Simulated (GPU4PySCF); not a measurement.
GPU4PySCF input for Pt(MeCp)(Me)3 (C9H16Pt), SMILES C[c-]1cccc1.[CH3][Pt+]([CH3])[CH3] (of its parts, which are bonded in the computed structure), neutral, multiplicity 1, TDA-PBE/def2-SVPD. Geometry: B3LYP-D3(BJ)/def2-TZVP. The spin state was assumed, not searched. The isomer is the one that the SMILES or the coordinates give; other isomers of the formula were not compared. The def2 effective core potentials stand for the cores of Pt; spin–orbit coupling is left out.

```python
import numpy as np
import cupy as cp
from pyscf import gto, lo
from gpu4pyscf import dft

mol = gto.M(
    atom='''
    Pt   -0.38736738    0.07243788    0.01915320
    C     2.78476796    0.00311186    1.37885573
    C     1.99333743   -0.28528071    0.14576910
    C     1.73972594    0.61959129   -0.92020559
    C     0.99622093   -0.07318888   -1.92847082
    C     0.77433092   -1.39072023   -1.47665361
    C     1.37424588   -1.52357780   -0.18524007
    H     3.83485716   -0.26231929    1.23137447
    H     2.41444985   -0.56825816    2.23019058
    H     2.74320778    1.06139964    1.63665093
    H     2.09003515    1.63747524   -0.97580017
    H     0.66293092    0.34137179   -2.86558196
    H     0.23751554   -2.16064300   -2.00619667
    H     1.40152448   -2.41901961    0.41412026
    C    -0.62201752    0.71707162    1.97130617
    H    -1.63136455    1.07248206    2.16541026
    H     0.08420109    1.52934761    2.14585630
    H    -0.39892270   -0.11520693    2.63917966
    C    -2.12880245   -1.01614602    0.30324148
    H    -2.80921228   -0.51003690    0.98441684
    H    -1.86070214   -1.98753102    0.71851537
    H    -2.62011247   -1.15182933   -0.66005115
    C    -1.64023400    1.63843476   -0.50865037
    H    -1.08602091    2.57325786   -0.42703617
    H    -2.51585805    1.68230801    0.13505275
    H    -1.96132425    1.49127255   -1.53976346
    ''',
    basis='def2-SVPD',
    ecp={'Pt': 'def2-svp'},
    charge=0,
    spin=0,
    max_memory=12000,
    verbose=3,
)
mf = dft.RKS(mol, xc='pbe').density_fit(auxbasis='def2-universal-jkfit')
mf.grids.atom_grid = (75, 302)
mf.conv_tol = 1e-9
mf.max_cycle = 100
mf.kernel()
td = mf.TDA()
td.singlet = True
td.nstates = 12
td.conv_tol = 1e-4
td.positive_eig_threshold = 1e-6
td.max_memory = 500
td.kernel(x0=td.init_guess(mf, 17))
tt = mf.TDA()
tt.singlet = False
tt.nstates = 4
tt.conv_tol = 1e-4
tt.positive_eig_threshold = 1e-6
tt.max_memory = 500
tt.kernel(x0=tt.init_guess(mf, 9))
nocc = mol.nelectron // 2
for name, t in (('singlet', td), ('triplet (TDA)', tt)):
    for e, f, (x, y) in zip(cp.asnumpy(t.e), t.oscillator_strength(), t.xy):
        w = 2 * cp.asnumpy(x)**2
        i, a = np.unravel_index(w.argmax(), w.shape)
        print(f'{name} {e * 27.211386245988:8.4f} eV  f = {f:.4f}  leading pair {i + 1} -> {nocc + a + 1} ({w[i, a]:.2f})')
```

Program output:

```
converged SCF energy = -471.237433617769
Overwritten attributes  positive_eig_threshold  of <class 'gpu4pyscf.tdscf.rks.TDA'>
Excitation energies (eV)
[3.90171032 4.13168393 4.15782654 4.59349921 4.83586152 4.90146174
 5.08107584 5.12160901 5.4218147  5.54160231 5.57343484 5.60688981]
Excitation energies (eV)
[3.55007008 3.65974775 3.70303778 3.76088904]
singlet   3.9017 eV  f = 0.0000  leading pair 43 -> 45 (0.62)
singlet   4.1317 eV  f = 0.0024  leading pair 44 -> 45 (0.54)
singlet   4.1578 eV  f = 0.0022  leading pair 44 -> 46 (0.61)
singlet   4.5935 eV  f = 0.1627  leading pair 43 -> 46 (0.44)
singlet   4.8359 eV  f = 0.0010  leading pair 42 -> 45 (0.96)
singlet   4.9015 eV  f = 0.0003  leading pair 42 -> 46 (0.97)
singlet   5.0811 eV  f = 0.0132  leading pair 44 -> 47 (0.94)
singlet   5.1216 eV  f = 0.0041  leading pair 43 -> 47 (0.97)
singlet   5.4218 eV  f = 0.0000  leading pair 41 -> 46 (0.49)
singlet   5.5416 eV  f = 0.0016  leading pair 43 -> 48 (0.38)
singlet   5.5734 eV  f = 0.0153  leading pair 44 -> 48 (0.33)
singlet   5.6069 eV  f = 0.0019  leading pair 44 -> 50 (0.91)
triplet (TDA)   3.5501 eV  f = 0.0000  leading pair 44 -> 45 (0.89)
triplet (TDA)   3.6597 eV  f = 0.0000  leading pair 44 -> 46 (0.62)
triplet (TDA)   3.7030 eV  f = 0.0000  leading pair 43 -> 46 (0.87)
triplet (TDA)   3.7609 eV  f = 0.0000  leading pair 43 -> 45 (0.61)
```

The calculation finished and met its thresholds.
